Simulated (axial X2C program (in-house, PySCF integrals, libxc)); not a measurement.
## Which molecule has these constants?

Calculated with an in-house all-electron X2C program for linear molecules (integrals from PySCF), spin-free (one-electron X2C) or two-component (2c: spin–orbit coupling with atomic mean-field Coulomb and Gaunt terms, which also bring small scalar terms), in Dyall basis sets with cores contracted in-house; open shells are unrestricted.

A two-component PBE0 calculation in a Dyall 3-zeta basis gave Re = 2.791 Å, ωe = 256.7 cm⁻¹, De = 2.36 eV, Ω = 0.

Problem. Which molecule is it?
A. BeAt⁺
B. CaAt⁺
C. MgAt⁺

Solution. B. The others have MgAt⁺ 2.605 Å and 297.7 cm⁻¹ (Ω = 0); BeAt⁺ 2.200 Å and 598.7 cm⁻¹ (Ω = 0).

Each entry is the lowest single determinant of a limited PBE0 search at one distance. De goes to single-determinant-based atoms at the same level (for ions the charge split of lowest energy) and is withheld (n/a) where an atom does not fit its ground term or J level. Main or longest-lived isotopes. The functionals have no current term, which raises determinants with orbital currents.

Time and hardware: 3 timed runs behind this (inputs of 2 atoms) took 9.3 to 15 s of wall time each, on one thread of Arm Neoverse V1 or Arm Neoverse V2. The hosts were shared with other jobs, which can slow a run.
